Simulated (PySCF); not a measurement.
One of the candidates below gave these computed data.

All candidates are C6H12SSi2.

| technique | computed result |
| --- | --- |
| NMR, other nuclei | isotropic shieldings of nuclei other than C and H, by class: 387 (1 Si), 392 (1 Si), 787 (1 S) ppm [GIAO B3LYP/pcSseg-1] |
| Polarisability | 145.5 au [CAM-B3LYP/def2-SVPD] |
| Valence photoelectron | vertical ionisation energy: 9.21 eV [ΔSCF CAM-B3LYP/def2-SVPD] |
| 13C NMR | chemical shifts (computed TMS as zero) by class: 151.7 (1 C), 120.9 (1 C), 120.5 (1 C), 82.4 (1 C), 32.8 (1 C), 24.0 (1 C) ppm [GIAO B3LYP/pcSseg-1] |
| Triplet | lowest triplet excitation (Tamm–Dancoff): 4.30 eV [TDA CAM-B3LYP/def2-SVPD] |
| Rotational structure | rotational constants A, B, C: 1.417, 0.541, 0.454 GHz [PBE0-D3(BJ)/def2-SVP] |
| 1H NMR | chemical shifts (computed TMS as zero) by class: 5.00 (1 H), 4.99 (1 H), 4.85 (2 H), 4.50 (3 H), 2.95 (2 H), 2.00 (3 H) ppm [GIAO B3LYP/pcSseg-1] |
| Dipole | 2.25 D [CAM-B3LYP/def2-SVPD] |
| UV, first state | lowest singlet excitation: 5.66 eV (219 nm, f = 0.000) [TDDFT CAM-B3LYP/def2-SVPD] |

The electronic properties come from PySCF, for the isolated species, density fitting. Levels stand in brackets. Geometry: PBE0-D3(BJ)/def2-SVP, one conformer, isolated molecule. Each NMR value is the plain mean over a class of atoms that symmetry, rotation or inversion makes alike.

Task: Which candidate is it?
A. `C=C(C)[Si@@H](C#C[SiH3])SC`
B. `C=C(C)CC#C[SiH2]S[SiH3]`
C. `C#C[Si@@H](S[SiH3])C1CCC1`
D. `CC[Si@H]([SiH3])c1cccs1`

Result: B. It is `C=C(C)CC#C[SiH2]S[SiH3]`. Numbering: `[CH2:1]=[C:2]([CH3:3])[CH2:4][C:5]#[C:6][SiH2:7][S:8][SiH3:9]`. Its formula, C6H12SSi2, gives 3 degrees of unsaturation: 0 rings and 3 π bonds in the structure found. 6 carbons fall into 6 classes; from least to most shielded: fully substituted alkene carbon [C2] (151.7 ppm), terminal =CH2 carbon [C1] (120.9 ppm), alkyne carbon [C5] (120.5 ppm), alkyne carbon [C6] (82.4 ppm), allylic carbon [C4] (32.8 ppm), allylic carbon [C3] (24.0 ppm). Hydrogen classes from least to most shielded: 1 H on a terminal =CH2 carbon, C1 (5.00 ppm), 1 H on a terminal =CH2 carbon, C1 (4.99 ppm), 2 H on an SiH2 silicon, Si7 (4.85 ppm), 3 H on an SiH3 silicon, Si9 (4.50 ppm), 2 H on an allylic carbon, C4 (2.95 ppm), 3 H on an allylic carbon, C3 (2.00 ppm, a mean of values up to 0.9 ppm apart in this geometry). The other shieldings belong to: 387 ppm, SiH3 silicon [Si9]; 392 ppm, SiH2 silicon [Si7]; 787 ppm, sulfur bonded to 2 Si [S8]. The first electron is taken from the HOMO, whose largest Löwdin shares are 0.62 on the sulfur bonded to 2 Si, 0.08 on the SiH3 silicon, 0.06 on the SiH2 silicon and 0.04 on the terminal =CH2 carbon. The optimised geometry has point group C1 and is an asymmetric top.

The others, at the same levels:
- `C#C[Si@@H](S[SiH3])C1CCC1` fails: its computed 13C shifts are 103.4 (1 C), 85.1 (1 C), 25.2 (1 C), 25.0 (1 C), 24.9 (1 C), 23.2 (1 C) ppm, 1H shifts are 4.87 (1 H), 4.60 (3 H), 2.43 (1 H), 2.41 (1 H), 2.40 (1 H), 2.05 (1 H), 1.88 (1 H), 1.84 (1 H), 1.82 (1 H), 1.72 (1 H) ppm and lowest singlet excitation is 5.84 eV (212 nm, f = 0.001) (against 5.66 eV).
- `C=C(C)[Si@@H](C#C[SiH3])SC` fails: its computed 13C shifts are 148.5 (1 C), 139.8 (1 C), 117.0 (1 C), 112.2 (1 C), 23.6 (1 C), 13.0 (1 C) ppm, 1H shifts are 6.05 (1 H), 6.03 (1 H), 4.91 (1 H), 4.13 (3 H), 1.94 (3 H), 1.89 (3 H) ppm and lowest singlet excitation is 5.31 eV (233 nm, f = 0.018) (against 5.66 eV).
- `CC[Si@H]([SiH3])c1cccs1` fails: its computed 13C shifts are 142.4 (1 C), 142.3 (1 C), 141.5 (1 C), 133.2 (1 C), 11.7 (1 C), 9.7 (1 C) ppm, 1H shifts are 7.40 (1 H), 7.32 (1 H), 7.09 (1 H), 4.70 (1 H), 3.35 (3 H), 1.10 (3 H), 0.98 (1 H), 0.85 (1 H) ppm and lowest singlet excitation is 5.37 eV (231 nm, f = 0.234) (against 5.66 eV).

Each candidate is one conformer, not necessarily the lowest. The conformers computed, where there is a choice (atom-mapped SMILES and torsion angles):
- `[CH2:1]=[C:2]([CH3:3])[CH2:4][C:5]#[C:6][SiH2:7][S:8][SiH3:9]`: C1–C2–C4–C5 121°, C6–Si7–S8–Si9 -49°
- `[CH:1]#[C:2][Si@@H:3]([S:4][SiH3:5])[CH:6]1[CH2:7][CH2:8][CH2:9]1`: C2–Si3–S4–Si5 -50°, C2–Si3–C6–C7 172°
- `[CH2:1]=[C:2]([CH3:3])[Si@@H:4]([C:5]#[C:6][SiH3:7])[S:8][CH3:9]`: C1–C2–Si4–C5 -4°, C2–Si4–S8–C9 -60°
- `[CH3:1][CH2:2][Si@H:3]([SiH3:4])[c:5]1[cH:6][cH:7][cH:8][s:9]1`: C1–C2–Si3–Si4 177°, C2–Si3–C5–C6 -137°

Wall-clock times with 21 atoms in the input: B3LYP/pcSseg-1 NMR shielding (4 runs), 47 to 88 s each; PBE0-D3(BJ)/def2-SVP geometry optimisation, 14 min; TDDFT CAM-B3LYP/def2-SVPD (4 runs), 6.9 to 22 min each. They ran on one thread of Arm Neoverse N1 or Arm Neoverse V2. Each time covers all that its run computed. The hosts were shared, so the times are rough.
